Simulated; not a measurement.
Pu V, configuration [Rn] 5f2 6d2 (not the ground configuration). Method: Dirac Kohn-Sham, exchange-only PBE, spin-unpolarised, spherical densities, finite nucleus; open shells fill j = l - 1/2 first; Fermi nuclear charge, rms radius 5.8948 fm; computed with a radial shooting solver on a logarithmic mesh with Libxc functionals.

Radial electron density D(r) = 4 pi r^2 rho(r):

r (bohr)  D(r) (e/bohr)
0.002086          61.63
0.002409          71.56
0.002804          82.91
0.003265          94.90
0.0038            107.1
0.004424          119.0
0.005151          129.7
0.005948          138.2
0.006925          144.5
0.008062          147.5
0.009385          146.9
0.01093           143.1
0.01272           137.5
0.01481           131.9
0.0171            129.1
0.01991           131.2
0.02318           139.5
0.02698           153.2
0.03141           168.7
0.03657           180.2
0.04223           182.8
0.04916           175.1
0.05723           161.1
0.06663           149.8
0.07757           149.9
0.0903            162.0
0.1043            175.4
0.1214            176.8
0.1413            158.3
0.1645            130.1
0.1915            112.2
0.223             115.0
0.2575            126.7
0.2998            128.0
0.349             108.2
0.4063            78.01
0.473             54.82
0.5507            44.96
0.6411            41.49
0.7404            36.44
0.8619            28.02
1.003             20.05
1.168             14.98
1.36              12.03
1.583             9.444
1.828             6.743
2.128             4.056
2.478             2.075
2.885            0.9084
3.358            0.3394
3.909            0.1049
4.515           0.02743
5.256          0.004884
6.119         0.0005906

D(r) has 4 maxima, at r = 0.00846, 0.0409, 0.114, 0.281 bohr, and minima at 0.0175, 0.0716, 0.201 bohr, inside which lie 2.08, 10.83, 30.08 electrons.

Cost: the calculation behind this took 0.2 s of wall time on one thread (processor not recorded).
